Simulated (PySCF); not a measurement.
Geometry:
```csv
atom,x (Å),y (Å),z (Å)
Ga1,-0.294,-0.340,-1.507
N2,-0.222,-0.496,0.533
C3,0.470,0.669,1.110
H4,0.255,-1.366,0.777
H5,-1.175,-0.577,0.893
H6,0.504,0.629,2.208
H7,1.491,0.696,0.707
H8,-0.051,1.577,0.779
F9,1.426,-0.421,-1.858
F10,-1.025,1.256,-1.631
F11,-1.279,-1.711,-1.980
```

Geometry: PBE0-D3(BJ)/def2-SVP; GIAO shifts from PySCF 2.14.0 with density-fitted response routines, gas phase, non-relativistic, averaged over equivalent atoms.

At B3LYP/pcSseg-1 (pcSseg-2 on Ga) (173 basis functions, 24 s wall time on 1 thread of an Arm Neoverse V1, shared host):
| atoms | δ (ppm) |
| --- | --- |
| Ga1 | 185.4 |
| N2 | 43.0 |
| C3 | 29.4 |
| H6/H7/H8 | 2.83 |
| H4/H5 | 1.83 |
| F9/F10/F11 | -214.1 |

References, each an isolated molecule treated in the same way: 71Ga (1798.95 ppm) against [Ga(H2O)6]3+; NH3 for 15N (263.54 ppm); TMS for 13C (179.24 ppm), 1H (31.38 ppm); CFCl3 for 19F (171.94 ppm).

What do these become at PBE0/pcSseg-1 (pcSseg-2 on Ga)?

Answers


| atoms | δ at PBE0/pcSseg-1 (pcSseg-2 on Ga) | change |
| --- | --- | --- |
| Ga1 | 184.9 | -0.5 |
| N2 | 38.2 | -4.8 |
| C3 | 28.6 | -0.8 |
| H6/H7/H8 | 2.81 | -0.02 |
| H4/H5 | 1.83 | +0.00 |
| F9/F10/F11 | -215.2 | -1.1 |

Scale: 71Ga (σref 1817.03) vs [Ga(H2O)6]3+; 15N (σref 265.67) vs NH3; TMS for 13C (σref 184.41), 1H (σref 31.27); 19F (σref 177.25) vs CFCl3 (reference shieldings calculated alike).

The largest change is at N2 (nitrogen bonded to C, Ga, 2 H). Cost: 173 basis functions, 31 s wall time on 1 thread of an Arm Neoverse V1, shared host.

Relativistic effects, spin–orbit coupling among them, are left out; they matter for Ga and for the light atoms bonded to it. Unscaled 19F shifts against computed CFCl3 carry errors that often reach 10 to 50 ppm. Experimental scales use liquid or dissolved standards, which lie at an offset from isolated NH3 (liquid NH3: subtract about 20 ppm).
